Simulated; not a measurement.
Reactions of BCl$_{2}$F$_{3}$Si (`F[Si](F)(F)B(Cl)Cl`).

Program: an electronic-structure code. Geometries: PBE0-D4/def2-TZVP. ΔE: electronic, gas phase. CCSD(T)/CBS adds triple-zeta CCSD(T) − MP2 to the extrapolated MP2 energy (def2 sets, frozen cores). This one scheme is used for every species, atoms too. Open shells (•) are unrestricted, without spin–orbit coupling. Spin–orbit coupling would lower the free atoms: a little for B, Cl, F, Si. One conformer a species, not always the lowest.

(1) Order these by ΔE at CCSD(T)/CBS, lowest first. (Estimate.)
A. `F[Si](F)(F)B(Cl)Cl` + CH₃NH₂ → `CN[Si](F)(F)F` + `ClBCl`
B. `F[Si](F)(F)B(Cl)Cl` → B• + 2 Cl• + 3 F• + Si•
C. `F[Si](F)(F)B(Cl)Cl` → `Cl[B]Cl`• + `F[Si](F)F`•
D. `F[Si](F)(F)B(Cl)Cl` + CH₃SH → `CS[Si](F)(F)F` + `ClBCl`
E. `F[Si](F)(F)B(Cl)Cl` + `O[SiH3]` → `[SiH3]OB(Cl)Cl` + `F[SiH](F)F`
F. `F[Si](F)(F)B(Cl)Cl` + `N=C=O` → `O=C=NB(Cl)Cl` + `F[SiH](F)F`

Largest T1 diagnostic: 0.018, for `N=C=O`.

## Answers

(1) E (-160.3 kJ/mol), F (-121.5 kJ/mol), A (-103.7 kJ/mol), D (-84.4 kJ/mol), C (+398.2 kJ/mol), B (+2944.1 kJ/mol).

Wall-clock times of runs on species here (3 to 10 atoms): PBE0-D4/def2-TZVP relaxation (13 runs), 2.7 to 78 s each; PBE0-D4/def2-TZVP vibrational analysis (13 runs), 7.5 s to 3.4 min each. They ran on 2 to 4 threads of various AMD EPYC, Arm Neoverse and Intel Xeon processors (where recorded). Some hosts were shared, and the program was a development build.
